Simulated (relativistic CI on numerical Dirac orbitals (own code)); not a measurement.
# Crystal-field levels of Md4+, 5f11

Calculated by Dirac-Coulomb-Breit CI, orbitals from a KLI potential per configuration, QED by a radiative potential, valence Slater integrals scaled by 0.7, one configuration in a parametric crystal field (own radial code).

Field parameters in Wybourne normalisation; cubic f-shell fields have B⁴₄ = √(5/14) B⁴₀ and B⁶₄ = −√(7/2) B⁶₀. The field is a parameter set, without covalency.

S and J are read from ⟨S²⟩ = S(S + 1) and ⟨J²⟩ = J(J + 1) of each level; they are not fictitious spins.

Oh, B40 = -8210, B60 = 710 cm⁻¹, the lowest 16 levels:

```
E (cm⁻¹)  Degeneracy  Irrep     S     J
     0.0           2     Γ6  1.39  7.49
     139           4     Γ8  1.39  7.47
     693           2     Γ7  1.40  7.49
    1296           4     Γ8  1.39  7.43
    1607           4     Γ8  1.40  7.44
    8450           2     Γ6  0.98  4.53
    8713           4     Γ8  0.98  4.49
    9359           4     Γ8  1.00  4.62
   10163           2     Γ6  1.02  5.47
   10603           4     Γ8  1.03  5.50
   11371           2     Γ7  1.04  5.54
   11822           4     Γ8  1.01  5.28
   14138           4     Γ8  0.92  2.41
   15252           4     Γ8  1.46  6.44
   15406           2     Γ7  1.46  6.44
   16101           2     Γ7  1.44  6.42
```

Principal g values of the ground doublet: 5.88, 5.88, 5.88.

Oh, B40 = -6430, B60 = 1670 cm⁻¹, the lowest 10 levels:

```
E (cm⁻¹)  Degeneracy  Irrep     S     J
     0.0           2     Γ6  1.39  7.49
    90.6           2     Γ7  1.41  7.49
     107           4     Γ8  1.40  7.49
    1399           4     Γ8  1.39  7.44
    1454           4     Γ8  1.39  7.45
    8123           2     Γ6  0.97  4.55
    8653           4     Γ8  0.98  4.52
    9257           4     Γ8  1.01  4.58
   10261           2     Γ6  1.02  5.47
   10611           4     Γ8  1.03  5.50
```

Principal g values of the ground doublet: 5.88, 5.88, 5.88.

D4h, B20 = -1790, B40 = 4040, B44 = 1640, B60 = -1510, B64 = 3350 cm⁻¹, the lowest 16 levels:

| E (cm⁻¹) | Degeneracy | Irrep | S | J |
| --- | --- | --- | --- | --- |
| 0.0 | 2 | Γ7 | 1.40 | 7.49 |
| 14.6 | 2 | Γ6 | 1.40 | 7.49 |
| 193 | 2 | Γ7 | 1.40 | 7.49 |
| 261 | 2 | Γ6 | 1.40 | 7.49 |
| 1082 | 2 | Γ6 | 1.39 | 7.49 |
| 1192 | 2 | Γ7 | 1.40 | 7.49 |
| 1340 | 2 | Γ6 | 1.40 | 7.49 |
| 1547 | 2 | Γ7 | 1.39 | 7.49 |
| 8373 | 2 | Γ7 | 0.98 | 4.54 |
| 8477 | 2 | Γ6 | 0.98 | 4.54 |
| 8549 | 2 | Γ7 | 1.00 | 4.54 |
| 8769 | 2 | Γ6 | 0.99 | 4.53 |
| 9193 | 2 | Γ6 | 1.01 | 4.55 |
| 10749 | 2 | Γ6 | 1.01 | 5.44 |
| 10749 | 2 | Γ7 | 1.02 | 5.48 |
| 10905 | 2 | Γ7 | 1.02 | 5.48 |

Principal g values of the ground doublet: 5.11, 6.77, 6.77.

The next free-ion level lies 8051 cm⁻¹ above the lowest; the field splits the ground level into components whose J stays near 15/2 as long as their spread is small against that gap.

Levels of this model without a field, named by their leading LS term (the scale mimics covalency, so terms lie below those of the real free ion): ⁴I°15/2 0, ²G°9/2 8051, ²H°11/2 10327, ²P°3/2 12895, ⁴I°13/2 14897, ²D°5/2 20556, ²H°9/2 21862, ⁴F°7/2 23970 cm⁻¹.
